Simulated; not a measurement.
Problem. The plutonium ion Pu4+ is in [Rn] 5f4. Method: non-relativistic Kohn-Sham, PBE, spin-polarised, spherical densities, point nucleus; computed with a radial shooting solver on a logarithmic mesh with Libxc functionals. Open shells are filled with parallel spins first. One electron is removed from 5d, 6p, 6s, 5f in turn, with full relaxation. Which removal costs least, and what does each cost?

Solution. 5f 60.083 eV; 6p 63.518 eV; 6s 79.278 eV; 5d 164.04 eV. The 5f electron leaves first.

Run times: 5 timed runs behind this took 0.27 to 0.3 s of wall time each (median 0.29 s), on one thread (processor not recorded).
